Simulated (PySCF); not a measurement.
PySCF was given this input for the cation C2H+, run as a closed-shell singlet (its ground state is a triplet, which was not run here):
```python
from pyscf import gto, scf, dft

mol = gto.M(
    atom='''
C    -0.00000000   -0.00000000   -0.71786075
C     0.00000000    0.00000000    0.45571621
H     0.00000000    0.00000000    1.57286727
''',
    basis='6-31g',
    charge=1,
    verbose=5,
)

mf = dft.RKS(mol)
mf.xc = 'b3lyp'
mf = mf.density_fit(auxbasis='def2-universal-jkfit')
mf.kernel()
mf.analyze()
```

### Question
What is the computed total energy of this singlet state (PySCF with DF-B3LYP/6-31G)?

### Answer
-2069.6385 eV

### Question
What number of basis functions does DF-B3LYP/6-31G give?

### Answer
20

### Question
What nuclear repulsion energy does DF-B3LYP/6-31G give?

### Answer
20.4609 Eh
